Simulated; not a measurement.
Reactions of C₂H₆BNS (`CC1NB1S`).

Program: an electronic-structure code. Geometries: PBE0-D4/def2-TZVP. ΔE: electronic, gas phase. CCSD(T)/CBS adds triple-zeta CCSD(T) − MP2 to the extrapolated MP2 energy (def2 sets, frozen cores). This one scheme is used for every species, atoms too. Functionals use def2-TZVPP. No spin–orbit coupling; open shells (•) take unrestricted orbitals. Spin–orbit coupling would lower the free atoms: a little for B, C, S. One conformer a species, not always the lowest.

```tsv
reaction	PBE-D4 (kJ/mol)	CCSD/CBS(def2) (kJ/mol)
`CC1NB1S` → `CNBC=S`	18	2
`CC1NB1S` + NH₃ → `CC1NB1N` + H₂S	-19	-27
`CC1NB1S` + H₂ → `CC1BN1` + H₂S	53	37
`CC1NB1S` → B• + 2 C• + 6 H• + N• + S•	4342	4120
`CC1NB1S` → `CB1NCS1`	-113	-122
```

Problem. Give the CCSD(T)/CBS values in the same order. (Best estimate.)

Solution. The calculation gave: 0, -23, 42, 4190, -123 kJ/mol.

Largest T1 diagnostic: 0.016, for `CNBC=S`.

Wall-clock times of runs on species here: CCSD(T)/def2-TZVPP single point (8 runs), 0.1 s to 4.8 min each. They ran on 2 to 4 threads of various AMD EPYC, Arm Neoverse and Intel Xeon processors (where recorded). Some shared hosts; development build.
